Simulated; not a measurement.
O+, 7 electrons, occupied as [He] 2s2 2p3 (the NIST ground configuration).

All-electron calculation, scalar-relativistic Kohn-Sham, MS2 meta-GGA, spin-polarised, spherical densities, finite nucleus; open shells are filled with parallel spins first; meta-GGA in the generalised Kohn-Sham scheme; Fermi nuclear charge, rms radius 2.6991 fm. Program: a radial shooting solver on a logarithmic mesh with Libxc functionals.

Energy parts (Ry):
part                      energy
total                 -149.30208
kinetic                149.16789
electron-nucleus      -346.23180
Hartree                 64.01971
exchange-correlation   -16.25788

Orbitals (lengths in bohr, moments of r in powers of bohr; r(90%) holds 90 % of the orbital's charge):
| orbital | occ. | eigenvalue (Ry) | <r> | r(90%) | <r^4> | <1/r> |
|---|---|---|---|---|---|---|
| 1s up | 1 | -39.49943 | 0.1993 | 0.357 | 0.007580 | 7.638 |
| 1s down | 1 | -39.32259 | 0.1985 | 0.355 | 0.007405 | 7.659 |
| 2s up | 1 | -3.20471 | 1.064 | 1.68 | 3.378 | 1.360 |
| 2s down | 1 | -2.65586 | 1.112 | 1.77 | 4.244 | 1.300 |
| 2p up | 3 | -1.97432 | 1.082 | 1.82 | 4.923 | 1.227 |
| 2p down | 0 | -1.49727 | 1.184 | 2.03 | 7.663 | 1.148 |

The highest occupied level is 2p up at -26.862 eV. For comparison, the ionisation energy in NIST's Atomic Spectra Database is 35.121 eV (measured). In exact Kohn-Sham theory the highest level is minus the ionisation energy, but local and semilocal functionals leave it too shallow, through self-interaction and a potential that decays too fast; potentials with the right tail come closer. Spin moment in Bohr magnetons: 3. The density falls to 0.001 e/bohr^3 at r = 2.82 bohr. The electron density at the nucleus is 323.1 e/bohr^3 (large components only). Summed over all electrons, <r^2> = 7.389 bohr^2, which gives a Langevin (diamagnetic) susceptibility term of -5.85 x 10^-6 cm^3/mol. The spin density at the nucleus is 0.0979 e/bohr^3 (1s -0.7621, 2s 0.8600).

Run time: the calculation behind this needed 0.09 s (wall time) on one thread (processor not recorded).
